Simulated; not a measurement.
Results of a calculation; reference values are marked as such.
Db4+, configuration [Hg] 5f14 6p5.5 6d1 7p0.5 (fractional occupations, a model configuration).

Code: a radial shooting solver on a logarithmic mesh with Libxc functionals. Model: Dirac Kohn-Sham, XLYP, spin-unpolarised, spherical densities, point nucleus; open shells fill j = l - 1/2 first.

Energy parts (hartree):
| part | energy |
|---|---|
| total | -39792.7211 |
| kinetic | 53912.0956 |
| electron-nucleus | -107406.6736 |
| Hartree | 14322.4667 |
| exchange-correlation | -620.6098 |

Orbitals (lengths in bohr, moments of r in powers of bohr; <r^-3> diverges for s and p1/2; r(90%) holds 90 % of the orbital's charge):
1s1/2: occ. 2; eigenvalue (hartree) -5948.923; r(90%) 0.0208; <r^4> 9.199e-08; <r> 0.01100; small-component weight 1.76e-01
2s1/2: occ. 2; eigenvalue (hartree) -1173.346; r(90%) 0.0727; <r^4> 0.00001157; <r> 0.04529; small-component weight 4.28e-02
2p1/2: occ. 2; eigenvalue (hartree) -1134.844; r(90%) 0.0621; <r^4> 6.326e-06; <r> 0.03588; small-component weight 4.29e-02
2p3/2: occ. 4; eigenvalue (hartree) -855.6978; r(90%) 0.0784; <r^-3> 57770; <r^4> 0.00001576; <r> 0.04810; small-component weight 3.38e-02
3s1/2: occ. 2; eigenvalue (hartree) -309.2845; r(90%) 0.177; <r^4> 0.0004137; <r> 0.1191; small-component weight 1.49e-02
3p1/2: occ. 2; eigenvalue (hartree) -292.0545; r(90%) 0.169; <r^4> 0.0003426; <r> 0.1110; small-component weight 1.49e-02
3p3/2: occ. 4; eigenvalue (hartree) -225.5333; r(90%) 0.199; <r^-3> 15210; <r^4> 0.0006626; <r> 0.1328; small-component weight 1.22e-02
3d3/2: occ. 4; eigenvalue (hartree) -200.2677; r(90%) 0.177; <r^-3> 2743; <r^4> 0.0004048; <r> 0.1136; small-component weight 1.21e-02
3d5/2: occ. 6; eigenvalue (hartree) -188.0710; r(90%) 0.185; <r^-3> 1929; <r^4> 0.0004822; <r> 0.1197; small-component weight 1.15e-02
4s1/2: occ. 2; eigenvalue (hartree) -85.90456; r(90%) 0.367; <r^4> 0.007923; <r> 0.2564; small-component weight 5.69e-03
4p1/2: occ. 2; eigenvalue (hartree) -77.90744; r(90%) 0.367; <r^4> 0.007825; <r> 0.2530; small-component weight 5.57e-03
4p3/2: occ. 4; eigenvalue (hartree) -59.45784; r(90%) 0.424; <r^-3> 4314; <r^4> 0.01392; <r> 0.2937; small-component weight 4.54e-03
4d3/2: occ. 4; eigenvalue (hartree) -47.42046; r(90%) 0.423; <r^-3> 751.1; <r^4> 0.01356; <r> 0.2862; small-component weight 4.32e-03
4d5/2: occ. 6; eigenvalue (hartree) -44.26433; r(90%) 0.438; <r^-3> 510.8; <r^4> 0.01569; <r> 0.2974; small-component weight 4.09e-03
4f5/2: occ. 6; eigenvalue (hartree) -28.40949; r(90%) 0.425; <r^-3> 135.5; <r^4> 0.01374; <r> 0.2782; small-component weight 3.74e-03
4f7/2: occ. 8; eigenvalue (hartree) -27.50823; r(90%) 0.433; <r^-3> 124.3; <r^4> 0.01471; <r> 0.2835; small-component weight 3.65e-03
5s1/2: occ. 2; eigenvalue (hartree) -21.76632; r(90%) 0.725; <r^4> 0.1228; <r> 0.5149; small-component weight 2.05e-03
5p1/2: occ. 2; eigenvalue (hartree) -18.38758; r(90%) 0.750; <r^4> 0.1392; <r> 0.5281; small-component weight 1.94e-03
5p3/2: occ. 4; eigenvalue (hartree) -13.39680; r(90%) 0.869; <r^-3> 1158; <r^4> 0.2509; <r> 0.6119; small-component weight 1.53e-03
5d3/2: occ. 4; eigenvalue (hartree) -8.60022; r(90%) 0.955; <r^-3> 176.5; <r^4> 0.3634; <r> 0.6598; small-component weight 1.29e-03
5d5/2: occ. 6; eigenvalue (hartree) -7.87616; r(90%) 0.996; <r^-3> 117.3; <r^4> 0.4284; <r> 0.6871; small-component weight 1.21e-03
6s1/2: occ. 2; eigenvalue (hartree) -4.61769; r(90%) 1.56; <r^4> 2.625; <r> 1.104; small-component weight 5.32e-04
6p1/2: occ. 2; eigenvalue (hartree) -3.54265; r(90%) 1.72; <r^4> 3.851; <r> 1.205; small-component weight 4.43e-04
6p3/2: occ. 3.5; eigenvalue (hartree) -2.67132; r(90%) 2.07; <r^-3> 190.0; <r^4> 7.915; <r> 1.444; small-component weight 3.08e-04
5f5/2: occ. 6; eigenvalue (hartree) -2.45791; r(90%) 1.36; <r^-3> 19.49; <r^4> 1.546; <r> 0.8797; small-component weight 7.53e-04
5f7/2: occ. 8; eigenvalue (hartree) -2.33403; r(90%) 1.40; <r^-3> 17.39; <r^4> 1.743; <r> 0.9038; small-component weight 7.18e-04
6d3/2: occ. 1; eigenvalue (hartree) -1.49995; r(90%) 2.77; <r^-3> 17.77; <r^4> 25.14; <r> 1.891; small-component weight 1.72e-04
7s1/2: occ. 0; eigenvalue (hartree) -1.43954; r(90%) 3.51; <r^4> 66.00; <r> 2.495; small-component weight 1.13e-04
6d5/2: occ. 0; eigenvalue (hartree) -1.42851; r(90%) 2.90; <r^-3> 11.53; <r^4> 29.94; <r> 1.979; small-component weight 1.57e-04
7p1/2: occ. 0.5; eigenvalue (hartree) -1.16874; r(90%) 3.98; <r^4> 108.7; <r> 2.822; small-component weight 9.03e-05
7p3/2: occ. 0; eigenvalue (hartree) -1.00803; r(90%) 4.53; <r^-3> 38.31; <r^4> 184.3; <r> 3.233; small-component weight 7.32e-05
7d3/2: occ. 0; eigenvalue (hartree) -0.68830; r(90%) 5.83; <r^-3> 4.541; <r^4> 507.4; <r> 4.149; small-component weight 5.11e-05
7d5/2: occ. 0; eigenvalue (hartree) -0.66946; r(90%) 5.98; <r^-3> 3.136; <r^4> 562.5; <r> 4.256; small-component weight 4.93e-05
6f5/2: occ. 0; eigenvalue (hartree) -0.65530; r(90%) 5.18; <r^-3> 0.7770; <r^4> 301.1; <r> 3.570; small-component weight 4.74e-05
6f7/2: occ. 0; eigenvalue (hartree) -0.65033; r(90%) 5.23; <r^-3> 0.7420; <r^4> 313.0; <r> 3.609; small-component weight 4.75e-05

The highest occupied level is 7p1/2 at -31.803 eV. The configuration is held as typed, so some empty levels lie below it. The density falls to 0.001 e/bohr^3 at r = 3.65 bohr. Summed over all electrons, <r^2> = 47.24 bohr^2, which gives a Langevin (diamagnetic) susceptibility term of -37.4 x 10^-6 cm^3/mol.

Cost: the run behind this took 0.35 s (wall time) on one thread (processor not recorded).
